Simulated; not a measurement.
Task: The mean radii <r> (bohr) of the occupied orbitals of an atom or ion are listed with their occupations. All-electron calculation, scalar-relativistic Kohn-Sham, LDA (Slater exchange, Perdew-Wang correlation), spin-polarised, spherical densities, finite nucleus; Fermi nuclear charge, rms radius of each element as measured or else 0.836 A^(1/3) + 0.57 fm. Program: a radial shooting solver on a logarithmic mesh with Libxc functionals.

orbital  occ.      <r>
1s down     1  0.01221
1s up       1  0.01221
2s up       1  0.05118
2s down     1  0.05118
2p up       3  0.04874
2p down     3  0.04874
3s up       1   0.1323
3s down     1   0.1323
3p up       3   0.1382
3p down     3   0.1382
3d up       5   0.1262
3d down     5   0.1262
4s up       1   0.2843
4s down     1   0.2843
4p up       3   0.3095
4p down     3   0.3095
4d up       5   0.3199
4d down     5   0.3198
4f up       7   0.3101
4f down     7   0.3099
5s up       1   0.5774
5s down     1   0.5763
5p up       3   0.6535
5p down     3   0.6521
5d up       5   0.7521
5d down     5   0.7510
6s up       1    1.230
6s down     1    1.238
6p up       3    1.498
6p down     3    1.514
5f up       7    1.021
5f down     1    1.032
6d up       1    2.046

Name the element and its charge. Open shells, if any, are filled with parallel spins first.

Result: Z = 99, einsteinium, charge +4: Es4+ in [Rn] 5f8 6d1. The 1s radius gives Z: for a bare nucleus <r> = (2 gamma + 1)/(2Z) with gamma = sqrt(1 - (Z/c)^2), 0.01203 bohr for Z = 99, and screening makes it slightly larger (0.01221 here). The occupations add up to 95, and the charge is Z minus that.

Cost: the run behind this took 0.26 s of wall time on one thread (processor not recorded).
